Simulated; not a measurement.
The numbers below are computed, except where a source is named.
Hf, configuration [Xe] 4f14 5d2 6s2 (the NIST ground configuration).

Level of theory: Dirac Kohn-Sham, PBE, spin-unpolarised, spherical densities, point nucleus; open shells fill j = l - 1/2 first (a radial shooting solver on a logarithmic mesh with Libxc functionals).

Energy parts (hartree):
total: -15097.7043
kinetic: 16892.1334
electron-nucleus: -37604.9340
Hartree: 5924.7982
exchange-correlation: -309.7019

Orbitals (lengths in bohr, moments of r in powers of bohr):
orbital  occ.  eigenvalue (hartree)      <r>
1s1/2       2             -2396.090  0.01898
2s1/2       2             -409.4960  0.07976
2p1/2       2             -391.0597  0.06612
2p3/2       4             -347.2561  0.07385
3s1/2       2             -93.29138   0.2081
3p1/2       2             -85.12673   0.1981
3p3/2       4             -75.73933   0.2125
3d3/2       4             -61.93734   0.1863
3d5/2       6             -59.89027   0.1908
4s1/2       2             -18.78593   0.4681
4p1/2       2             -15.44211   0.4746
4p3/2       4             -13.29408   0.5075
4d3/2       4              -7.80340   0.5285
4d5/2       6              -7.41008   0.5400
4f5/2       6              -0.64189   0.6710
4f7/2       8              -0.57783   0.6839
5s1/2       2              -2.44700    1.136
5p1/2       2              -1.50247    1.268
5p3/2       4              -1.21752    1.378
5d3/2       2              -0.10361    2.463
5d5/2       0              -0.08746    2.604
6s1/2       2              -0.18499    3.466
6p1/2       0              -0.06020    4.812
6p3/2       0              -0.04634    5.317

The highest occupied level is 5d3/2 at -2.819 eV. For comparison, the ionisation energy in NIST's Atomic Spectra Database is 6.825 eV (measured). In exact Kohn-Sham theory the highest level is minus the ionisation energy, but local and semilocal functionals leave it too shallow, through self-interaction and a potential that decays too fast; potentials with the right tail come closer. The density falls to 0.001 e/bohr^3 at r = 4.98 bohr. Summed over all electrons, <r^2> = 72.67 bohr^2, which gives a Langevin (diamagnetic) susceptibility term of -57.6 x 10^-6 cm^3/mol.

Beside tabulated values, note that spin-unpolarised runs miss the spin-polarisation part of the exchange energy of open shells.

Time and hardware: the calculation behind this took 0.31 s (wall time) on one thread of Arm Neoverse N1. The host was shared with other jobs, which can slow a run.
